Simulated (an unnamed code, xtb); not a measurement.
One start relaxed at several levels (xtb for GFN2-xTB, else the unnamed code in def2-TZVP; the unnamed code runs restricted): TiCl4, start shape: square planar.

```xyz
5

Ti     0.0000     0.0000     0.0000
Cl    -0.1358     1.8936    -1.7382
Cl    -2.4442     0.4435     0.6742
Cl     0.1358    -1.8936     1.7382
Cl     2.4442    -0.4435    -0.6742
```
Charge 0, spin multiplicity 1.

The start has about D4h symmetry, which a relaxation tends to keep; saddle points are then followed down their imaginary modes, and whether a run stops on one can hang on numerical noise. Bonds are judged by distance (1.2 times the sum of covalent radii, 1.32 for bridging hydrogen, 1.5 where pieces are held stiffly; atoms across a flat four-ring of two O, N, S or halogen bridges, and doubly bridged s-block atoms, are not joined).

| level | first stationary point | lowering from it (kcal/mol) | final structure | point group | Cl–Ti bonds (Å) | lowest mode (cm⁻¹) | rough cost (core-s, shared machine) |
|---|---|---|---|---|---|---|---|
| GFN2-xTB | saddle of order 2, 115i, 108i cm⁻¹ | 44.4 | same bonds, tetrahedral | Td | 2.111 | 109 | - |
| PBE | first-order saddle, 116i cm⁻¹ | 52.9 | same bonds, tetrahedral | Td | 2.183 | 110 | 100 |
| PBE0 | first-order saddle, 119i cm⁻¹ | 55.3 | same bonds, tetrahedral | Td | (withheld) | (withheld) | 300 |

Q: Estimate the withheld PBE0 entries.

A: 
- PBE0, Cl–Ti bonds (Å): 2.163
- PBE0, lowest mode (cm⁻¹): 114
